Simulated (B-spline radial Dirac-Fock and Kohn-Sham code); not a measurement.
Method: configuration-average Dirac-Fock orbitals. Computed with a radial atomic solver.

Q: This computed X-ray form factor belongs to an atom or ion in its tabulated ground configuration. Which?

```
sin θ/λ (Å⁻¹)      f₀
         0.05  48.952
          0.3  47.306
          0.6  42.738
          0.9  36.570
            1  34.414
          1.6  23.273
          1.8  20.677
            2  18.636
            4   9.470
```

A: Am⁴⁶⁺, with 49 electrons in [Kr] 4d10 4f3. f₀ tends to the number of electrons as s goes to zero, which the first rows give only roughly, and the rate of fall reflects the nuclear charge, 95.

Q: This computed X-ray form factor belongs to an atom or ion in its tabulated ground configuration. Which?

```
sin θ/λ (Å⁻¹)     f₀
         0.13  7.995
         0.16  7.992
         0.29  7.973
         0.44  7.937
         0.54  7.906
         0.81  7.790
         1.51  7.304
         1.86  6.978
         2.81  5.926
```

A: Er⁶⁰⁺, with 8 electrons in [He] 2s2 2p4. f₀ tends to the number of electrons as s goes to zero, which the first rows give only roughly, and the rate of fall reflects the nuclear charge, 68.
